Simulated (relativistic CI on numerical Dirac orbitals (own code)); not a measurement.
# One change at a time: Bh101+

Base calculation: Dirac-Coulomb-Breit CI, separate exchange-only KLI orbitals for each configuration, model QED (radiative potential, 1s self-energy scaled to tabulated hydrogen-like ionisation energies), unscaled Slater integrals.

CI space (outside the closed core 1s2): 2s²2p², 2s2p³, 2p⁴, 2s²2p3s, 2s²2p3p, 2s²2p3d, 2p³3s, 2p³3p, 2s2p²3s, 2p³3d, 2s2p²3p, 2s²2p4s, 2s2p²3d, 2s²2p4p, 2s²2p4d, 2s²3s². Levels of other configurations are missing.

Variants: (1) configuration mixing switched off; (2) only the first 3 configurations. Shifts of the energy above 2s²2p² ³P0, in eV, for the lowest level and the first level of each name with at least 55 % of one term (blank where a level changes its place among those of its configuration and J or its character, or is not in the variant):

```csv
Level,Base,Δ(1),Δ(2)
2s²2p² ³P0,0.0,0.0,0.0
2s²2p² ³P1,8708.2,-3.4,-2.7
2s²2p² ¹D2,8719.6,-3.4,-2.7
2s²2p² ³P2,17531.4,+4.3,-3.7
2s²2p² ¹S0,17643.7,+5.5,-3.9
2s2p³ ³D°3,17992.3,-5.0,-3.6
2s2p³ ³P°0,18135.5,-4.9,-3.5
2s2p³ ¹D°2,18169.3,-4.4,-3.0
2s2p³ ³P°1,18177.1,-4.8,-3.4
2p⁴ ³P2,18761.2,-13.3,-2.4
2p⁴ ¹S0,18875.2,-14.4,-2.1
2s²2p3s ³P°0,26639.5,-2.0,
2s²2p3s ³P°1,26641.6,-3.4,
2s²2p3p ³D1,26787.9,-3.6,
```

At this charge energies of transitions that change n are usually good to better than 1 %, and those within a shell (Δn = 0) to a few per cent.

Ionisation energy from the two ground configurations alone: base 46087 eV. The NIST ASD value (theoretical) is 46100 eV.

LS names give the leading component of a level, which can be under half, so a name can repeat, a term be missing and a line seem to break the LS rules.

Run times: 3 timed runs behind this took 0.05 to 0.81 s of wall time each, on one thread (processor not recorded).
